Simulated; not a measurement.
The numbers below are computed, except where a source is named.
Q: These are the eigenvalues of the occupied orbitals of an atom or ion with whole-number occupations (eV). Level of theory: scalar-relativistic Kohn-Sham, PBE, spin-polarised, spherical densities, point nucleus (a radial shooting solver on a logarithmic mesh with Libxc functionals).

1s up: -107134.3
1s down: -107134.3
2s up: -19785.47
2s down: -19785.46
2p up: -16607.62
2p down: -16607.61
3s up: -4941.117
3s down: -4941.111
3p up: -4051.615
3p down: -4051.608
3d up: -3242.695
3d down: -3242.689
4s up: -1235.033
4s down: -1235.023
4p up: -944.2474
4p down: -944.2374
4d up: -638.9129
4d down: -638.9019
4f up: -310.4278
4f down: -310.4161
5s up: -272.4276
5s down: -272.4032
5p up: -184.7618
5p down: -184.7376
5d up: -89.7457
5d down: -89.7077
6s up: -50.1245
6s down: -50.0050
6p up: -29.3467
6p down: -29.2150
7p up: -7.1165

Which element is it, and in what charge state? The configuration may be excited. Open shells, if any, are filled with parallel spins first.

A: Z = 89, actinium, charge +1: Ac+ in [Rn] 7p2. The list shows which subshells hold electrons but not how many an open one holds; the 1s level, -3937.1 hartree, gives Z - s = 88.7 by -(Z - s)^2/2, which with screening and relativity narrows Z to a few neighbours, and the depths of the outer levels then fix element, charge and occupations together.

Time and hardware: the calculation behind this took 0.49 s on one thread of Arm Neoverse N1. The host was shared, so the time is rough.
